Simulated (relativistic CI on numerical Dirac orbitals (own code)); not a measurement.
**What each ingredient does to the levels of Bh L**

Base calculation: Dirac-Coulomb-Breit CI, KLI orbitals optimised for each configuration, model QED (radiative potential, 1s self-energy scaled to tabulated hydrogen-like ionisation energies), unscaled Slater integrals.

CI space (outside the closed core [Ar] 3d10): 4s2 4p6 4d10 4f12, 4s2 4p6 4d9 4f13, 4s2 4p6 4d10 4f11 5s, 4s2 4p6 4d8 4f14, 4s2 4p6 4d10 4f10 5s2, 4s2 4p6 4d10 4f11 5p, 4s2 4p5 4d10 4f13, 4s2 4p6 4d10 4f10 5s 5p, 4s2 4p6 4d9 4f12 5s, 4s2 4p4 4d10 4f14, 4s 4p6 4d10 4f13, 4s2 4p6 4d8 4f13 5s, 4s2 4p6 4d10 4f11 5f, 4s2 4p6 4d10 4f11 6p, 4p6 4d10 4f14, 4s 4p6 4d9 4f14. Levels of other configurations are missing.

The lowest level and the first level of each name with at least 55 % of one term (blank where a level has no safe partner in the second run):

```csv
Level,Base (eV),Shift (eV)
4s2 4p6 4d10 4f12 3H_6,0.000,0.000
4s2 4p6 4d10 4f12 3F_4,1.917,
4s2 4p6 4d10 4f12 3P_0,21.921,-8.032
4s2 4p6 4d10 4f12 3H_5,28.509,-28.509
4s2 4p6 4d10 4f12 3F_3,31.701,-28.807
4s2 4p6 4d10 4f12 3P_2,38.459,
4s2 4p6 4d10 4f12 1I_6,40.075,-26.665
4s2 4p6 4d10 4f12 3P_1,43.059,-29.170
4s2 4p6 4d10 4f12 3H_4,59.207,
4s2 4p6 4d10 4f12 1S_0,81.615,-50.185
4s2 4p6 4d10 4f11 5s 5I°_8,389.407,+344.288
4s2 4p6 4d10 4f11 5s 3I°_7,392.228,
4s2 4p6 4d10 4f11 5s 3D°_3,406.681,
4s2 4p6 4d10 4f11 5s 5I°_7,418.143,
4s2 4p6 4d10 4f11 5s 3K°_8,426.302,+319.206
4s2 4p6 4d10 4f11 5s 3P°_0,431.617,+315.829
4s2 4p6 4d10 4f11 5s 3I°_6,432.908,
4s2 4p6 4d10 4f11 5s 3L°_9,434.267,+318.444
4s2 4p6 4d10 4f11 5s 5D°_4,434.849,
```

At this charge energies of transitions that change n are usually good to better than 1 %, and those within a shell (Δn = 0) to a few per cent.

Q: One thing was changed in a second run, which moved the levels as shown. Which?
A. Breit term removed
B. non-relativistic limit
C. QED terms removed
D. configuration mixing switched off

A: B. Non-relativistic limit. Without relativity the fine structure collapses and s electrons lose their extra binding.

LS names give the leading component of a level, which can be under half, so a name can repeat, a term be missing and a line seem to break the LS rules.

Of two timed runs behind this, the shorter took 1.2 s of wall time and the longer 1.7 s, on one thread (processor not recorded).
